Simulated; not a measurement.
Numerical settings for neutral bohrium, [Rn] 5f14 6d5 7s2. All-electron calculation, scalar-relativistic Kohn-Sham, PBE, spin-polarised, spherical densities, finite nucleus; open shells are filled with parallel spins first (spin-orbit coupling, left out, can overturn this in heavy ions); Fermi nuclear charge, rms radius 5.97 fm (estimated from 0.836 A^(1/3) + 0.57 fm). Program: a radial shooting solver on a logarithmic mesh with Libxc functionals. The defaults (mesh step 0.008 in ln r, mesh end at 40 bohr or more with all orbitals vanishing there, Anderson mixing 0.5 over 9 steps, residual threshold near 1e-9 with the energy settled to 1e-9 hartree or 1e-11 of itself, here a cap of 80 iterations) give E = -41479.926 hartree and 6d at -5.297 eV in 15 iterations. Run on one thread of a shared host, so times are rough (Intel(R) Xeon(R) 6975P-C): 0.29 s of CPU time, 0.29 s wall, 15 iterations on 2440 mesh points. Changes against that run (0 stands for a change within the tolerance of the run):

| setting | iterations | converged | E (mhartree) | e(6d) (meV) | CPU (s) |
|---|---|---|---|---|---|
| mesh step in ln r 0.02 | 15 | yes | +0.0038 | 0 | 0.12 |
| mesh step in ln r 0.12 | 2 | no | diverged | - | 0.01 |
| mesh step in ln r 0.003 | 15 | yes | 0 | 0 | 0.76 |
| mesh end (bohr) 5 | 15 | yes | +149 | +2.61e+03 | 0.28 |
| mesh end (bohr) 2 | 14 | level above zero | +2.28e+04 | +8.68e+04 | 0.27 |
| residual threshold 0.01 | 10 | yes | 0 | -1.06 | 0.24 |
| residual threshold 0.1 | 10 | yes | 0 | -1.06 | 0.22 |
| mixing 0.05 | 27 | yes | 0 | 0 | 0.49 |
| linear mixing, mixing 0.8 | 80 | no | +1.14e+05 | -1.43e+04 | 2.9 |
| linear mixing, mixing 0.2 | 80 | no | 0 | 0 | 1.2 |
| mixing history 2 | 21 | yes | 0 | 0 | 0.35 |
| iteration cap 3 | 3 | no | -952 | -152 | 0.09 |

Settled on a wrong energy, with an occupied level pushed above zero by the early mesh end: mesh end (bohr) 2 (+22.8 hartree). Apart from these: settings that end as converged yet miss the energy by more than 1 mhartree: mesh end (bohr) 5 (+0.149 hartree). A mesh that ends early acts as a hard wall.
